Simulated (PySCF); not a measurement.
Rb (SMILES [Rb]), doublet (core potentials on Rb); HF/def2-SV(P) (PySCF).

A correct input:

PySCF was given this input:
```python
from pyscf import gto, scf

mol = gto.Mole()
mol.atom = '''
    Rb    0.00000000    0.00000000    0.00000000
'''
mol.basis = 'def2-sv(p)'
mol.ecp = {'Rb': 'def2-sv(p)'}
mol.spin = 1
mol.verbose = 3
mol.build()

mf = scf.UHF(mol)
mf.kernel()
mf.analyze()
```

It converges to -23.80237 Eh.

Edit:
```diff
 mol.ecp = {'Rb': 'def2-sv(p)'}
-mol.spin = 1
+mol.spin = 2
 mol.build()
```

Task: What happens when this is run?

Result: spin was given the multiplicity 2S+1, but PySCF reads 2S. The run stops with an error: `RuntimeError: Electron number 9 and spin 2 are not consistent`.

Edit:
```diff
-mf = scf.UHF(mol)
+mf = scf.RHF(mol)
 mf.kernel()
```

Task: What happens when this is run?

Result: A restricted method was typed for an open shell. The run ends without an error, but with the result of another method (restricted open-shell): -23.80227 Eh against -23.80237 Eh for the correct input (0.065 kcal/mol).

Edit:
```diff
 mol.ecp = {'Rb': 'def2-sv(p)'}
-mol.spin = 1
+mol.spin = 3
 mol.build()
```

Task: What does the program do after this edit?

Result: The spin was typed as 3, another state of the same parity. The run ends without an error, but with the wrong result: -23.18333 Eh against -23.80237 Eh for the correct input (388.5 kcal/mol). Signs: electrons (alpha, beta) 6, 3 in place of 5, 4; <S^2> 3.75 in place of 0.75.
